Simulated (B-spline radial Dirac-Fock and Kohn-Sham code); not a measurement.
These are calculated numbers from an atomic code on a B-spline grid; the model is ΔSCF Dirac-Fock with Breit, self-energy and vacuum polarisation, finite nucleus, configuration average. No correlation.

**Question.** Identify the element and charge state from the binding energies below (tabulated ground configuration; the least bound level is included).

```csv
level,binding energy (eV)
2p1/2,23256.3
3p3/2,5529.2
3d3/2,4935.2
4p1/2,2311.5
4p3/2,2043.1
4f5/2,1354.7
5s,1165.6
```

**Answer.** Pu³²⁺: Z = 94 with 62 electrons, [Kr] 4d10 4f14 5s2.

**Question.** An atom or ion in its tabulated ground configuration has these computed binding energies (the last is its least bound level). Which is it?

| level | binding energy (eV) |
| --- | --- |
| L2 | 29478.8 |
| L3 | 23070.3 |
| M2 | 8436.9 |
| M5 | 5940.9 |
| N5 | 2212.2 |
| N7 | 1768.4 |
| O2,3 | 1344.9 |

**Answer.** No³⁶⁺: Z = 102 with 66 electrons, [Kr] 4d10 4f14 5s2 5p4.
